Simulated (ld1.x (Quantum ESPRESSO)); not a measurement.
# Logarithmic derivatives: actinium, TM

ld1.x (Quantum ESPRESSO) 7.5 input, shortened:

```
&input
   title='Ac', zed=89., rel=1, dft='PBE', iswitch=3,
   config='[Rn] 5f1 6d0 7s2 7p0'
 /
 &inputp
   pseudotype=2, tm=.true., lloc=1,
   nlcc=.true., rcore=1.40
 /
4
6S  1  0   2.00   0.00  1.60  1.60  0.0
6D  3  2   0.00   0.00  4.10  4.10  0.0
5F  4  3   1.00   0.00  2.00  2.00  0.0
6P  2  1   6.00   0.00  1.95  1.95  0.0
 &test
   configts(1)='5f1 6s2 6p6 6d0 7s2 7p0'
 /
```

Occupied shells without a wave of their own: 7s. They enter only through the test configuration that unscreens the potential, and ld1.x also counts them in the model core charge.

The phase is arctan(r·u′/u) with u = r·R(r), unwrapped; energies in Ry, scanned from -5 to 5 Ry. A pole is an energy at which the radial function vanishes at the test radius. The pseudo phase is shifted by a multiple of π to meet the all-electron one at the reference energy, and phase errors are pseudo minus all-electron; the curves can meet again beyond the range given. Levels narrower than the energy grid can be missing from the lists of poles.

For each channel, where are the poles, and over which energies does the pseudopotential scatter like the atom?

```tsv
channel	radius (bohr)	reference energy (Ry)	poles, all-electron	poles, pseudo	unbroken range about the reference energy with phases within 0.05 rad	phase error 1 Ry above the reference energy (rad)
s	4.45	-3.08	0.21, 3.44	0.19, 3.20	below -0.5	-0.000
p	4.45	-1.59	-1.57, 1.00, 4.53	-1.57, 0.98, 4.31	below 2.1	-0.001
d	4.45	-0.30	-0.05, 2.36	-0.05, 2.25	below 0.8	-0.024
f	4.45	-0.10	-0.04, 1.63, 4.50	-0.04, 1.67, 4.78	below 2.5	+0.018
```

ld1.x takes every shell without a wave as core, so the model core holds the 7s electrons as well and exchange and correlation see them twice. This cancels in the reference configuration, but the file is broken for other ones, and its errors say nothing about a proper core correction.

Phases in the f channel:

```tsv
E (Ry)	all-electron	pseudo
-5.00	1.471	1.471
-4.74	1.468	1.468
-4.48	1.465	1.465
-4.22	1.462	1.462
-3.96	1.459	1.459
-3.70	1.455	1.455
-3.44	1.451	1.451
-3.18	1.446	1.446
-2.92	1.441	1.441
-2.66	1.435	1.435
-2.40	1.428	1.428
-2.14	1.420	1.420
-1.88	1.410	1.410
-1.62	1.398	1.398
-1.36	1.383	1.383
-1.10	1.363	1.363
-0.84	1.335	1.335
-0.58	1.289	1.289
-0.32	1.178	1.179
-0.06	-1.459	-1.459
0.20	-1.928	-1.927
0.46	-2.322	-2.312
0.72	-3.660	-3.623
0.98	-4.386	-4.372
1.24	-4.584	-4.575
1.50	-4.678	-4.670
1.76	-4.743	-4.734
2.02	-4.804	-4.790
2.28	-4.881	-4.856
2.54	-5.027	-4.961
2.80	-5.579	-5.240
3.06	-7.208	-6.587
3.32	-7.598	-7.469
3.58	-7.715	-7.659
3.84	-7.773	-7.738
4.10	-7.811	-7.784
4.36	-7.840	-7.816
4.62	-7.865	-7.841
4.88	-7.889	-7.862
```

Cost: the calculation behind this took 9.4 s (wall time) on one thread (processor not recorded).
